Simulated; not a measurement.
Calculated with an electronic-structure code (gas phase, PBE0-D4/def2-TZVP geometries, no zero-point term in ΔE). CCSD(T)/CBS is the MP2 limit (def2-TZVPP, def2-QZVPP) plus CCSD(T) − MP2 in def2-TZVPP, frozen cores. Functionals use def2-TZVPP. B3LYP here is the variant with VWN-RPA as its local correlation; programs differ in this. Open shells (•) are unrestricted, without spin–orbit coupling. Spin–orbit coupling would lower the free atoms: clearly for Br. Bonds to Br, Ga are less sure, by a few kJ/mol each and by 10 to 20 or more in all where they break to atoms, as the def2 sets lack core-valence functions. Scalar relativity is left out up to krypton. Each species was taken in one conformer, which may not be the lowest.

`C[O][Ga]([OH])[Br]` → Br• + `C[O][Ga][OH]`•  (homolysis of the Br–Ga bond)

| level | ΔE (kcal/mol) |
| --- | --- |
| ωB97M-V | 92.3 |
| B2PLYP | 90.7 |
| PBE | 89.6 |
| r2SCAN | 92.3 |
| B3LYP | 86.2 |
| HF/def2-TZVPP | 71.0 |
| MP2/def2-TZVPP | 98.2 |
| MP2/def2-QZVPP | 100.5 |

**Question.** What does CCSD(T)/CBS give? (Estimate.)

**Answer.** The program gave: +98.5 kcal/mol. The listed levels differ from it by -6.2, -7.8, -8.9, -6.2, -12.3, -27.5, -0.3, 2.0 kcal/mol.

Largest T1 diagnostic among the species: 0.017.

The D4 term adds +2.9 kcal/mol with B3LYP and +1.6 kcal/mol with PBE0; it sums over pairs of atoms, weighted by their polarisabilities, and B3LYP, whose exchange is more repulsive, gets the larger term. From PBE to PBE0 (25 % exact exchange), in def2-TZVPP and without D4, ΔE moves by +1.7 kcal/mol. In def2-TZVPP, CCSD(T) changes the Hartree–Fock value by +23.2 kcal/mol (the triples alone add +1.9 kcal/mol) and MP2 changes it by +27.2 kcal/mol; breaking electron pairs costs correlation energy, which Hartree–Fock lacks.

CCSD(T)/CBS has its own doubt, a few kJ/mol and more with outer-core shells, so smaller differences from it don't rank the levels.

Wall-clock times of runs on species here (8 to 9 atoms): CCSD(T)/def2-TZVPP single point (2 runs), 6.5 to 7.5 s each on one NVIDIA H100 GPU, with 2 threads; PBE0-D4/def2-TZVPP single point (2 runs), 4.5 to 11 s each on 2 threads; wB97M-V/def2-TZVPP single point (2 runs), 15 to 27 s each on 2 threads; PBE0-D4/def2-TZVP vibrational analysis, 9.2 min on one NVIDIA H100 GPU, with 2 threads. The processor was AMD EPYC 7R13 (where recorded). Some hosts and some GPUs were shared with other jobs. The program was a development build.
